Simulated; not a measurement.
Relaxations of different proposals for one formula. Diphosphane, drawn as PP. Multiplicity 1 throughout.

Start A:

```xyz
6

P     -0.9347    -0.7606     0.3089
P      1.1608    -0.2148     0.3966
H     -1.3633     0.5589     0.1789
H     -1.0307    -0.9805    -1.0643
H      1.1472     0.3839    -0.8614
H      1.0206     1.0132     1.0414
```
Charge 0, spin multiplicity 1.

Calculation: frozen-core MP2/def2-TZVP, restricted.

```tsv
	start	first stationary point	final structure	point group; torsions H3-P1-P2-H5 (°)	ΔE (kcal/mol)
A	torsions set: H3-P1-P2-H5 = -60 deg	minimum	same bonds	C2; -17	0.0
B	flat 2D drawing taken as the geometry	saddle of order 3 (D2h; mode on H; against the end: P–P 2.13 against 2.21 Å; sorted bond angles differing by up to 28°; H–P–P–H torsions 0/180° against 17/79/174°)	same bonds	C2; -17	0.0
C	reference geometry (rough xTB geometry)	minimum	same bonds	C2; -174	0.0
D	torsions set: H3-P1-P2-H5 = 120 deg	minimum	same bonds	C2h; 87	0.4
E	torsions set: H3-P1-P2-H5 = 180 deg	minimum	same bonds	C2; -174	0.0
F	torsions set: H3-P1-P2-H5 = 0 deg	minimum	same bonds	C2; -17	0.0
G	torsions set: H3-P1-P2-H5 = 90 deg	minimum	same bonds	C2h; 87	0.4
H	torsions set: H3-P1-P2-H5 = 60 deg	minimum	same bonds	C2h; 87	0.4
```

A symmetric start tends to keep its symmetry and may stop on a saddle point; such points were followed down their imaginary modes. ΔE is the electronic energy of the final structure above the lowest one found. Bonds are judged by distance (1.2 times the sum of covalent radii, 1.32 for bridging hydrogen, 1.5 where pieces are held stiffly; atoms across a flat four-ring of two O, N, S or halogen bridges, and doubly bridged s-block atoms, are not joined). These are local relaxations, not a global search.
